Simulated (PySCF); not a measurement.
Electronic absorption of C8H9F

Species: C8H9F.
InChI=1S/C8H9F/c1-6-3-4-7(2)8(9)5-6/h3-5H,1-2H3

Method used: TDDFT PBE0/def2-SVPD, vertical, gas phase, core orbitals frozen in the response (PySCF). Geometry: GFN2-xTB; no solvent, vibrations or thermal averaging.

```tsv
state	E (eV)	λ (nm)	f	|μ| (D)	main configurations (H = HOMO, L = LUMO)
S1	5.31	233.3	0.017	0.93	H→L (65%), H-1→L+1 (28%)
S2	6.01	206.1	0.049	1.46	H→L+1 (57%), H-1→L (36%)
S3	6.58	188.3	0.0016	0.25	H→L+2 (97%)
S4	6.83	181.5	0.404	3.95	H-1→L (53%), H→L+1 (35%)
S5	6.90	179.7	0.062	1.54	H→L+3 (83%)
S6	6.94	178.6	0.697	5.15	H-1→L+1 (59%), H→L (23%), H→L+3 (8%)
```

Triplets, Tamm–Dancoff:

```tsv
state	E (eV)	λ (nm)	main configurations (H = HOMO, L = LUMO)
T1	4.06	305.7	H→L+1 (51%), H-1→L (35%)
T2	4.51	275.0	H→L (86%)
```

The lowest singlet comes at 233 nm (513 kJ/mol) in the ultraviolet; it is weak; its leading configuration is HOMO→LUMO (65%). The most intense listed level is S6 at 6.94 eV (179 nm, f = 0.697), 1.63 eV above S1. It is the last of those listed, so stronger ones may follow. Löwdin shares by element: HOMO carbon 68% or more (atoms not listed hold the other 31%); LUMO carbon 67% or more (atoms not listed hold the other 33%). Of the 6 states listed, 5 reach f = 0.01 and none stays under 0.0005. The listed states span 1.63 eV, and the widest gap between neighbours is 0.70 eV (S1 to S2). Orbital energies (eV): HOMO-3 -9.86, HOMO-2 -9.70, HOMO-1 -7.28, HOMO -6.84, LUMO -0.30, LUMO+1 -0.05, LUMO+2 0.80. Singlets were solved by full linear response, triplets in the Tamm–Dancoff approximation.

The TDDFT PBE0/def2-SVPD run behind this (18 atoms in its input) took 1.8 min (wall time) on one thread of Intel Xeon at 2.5 GHz, with a peak memory of 0.97 GiB. The host was shared with other jobs.
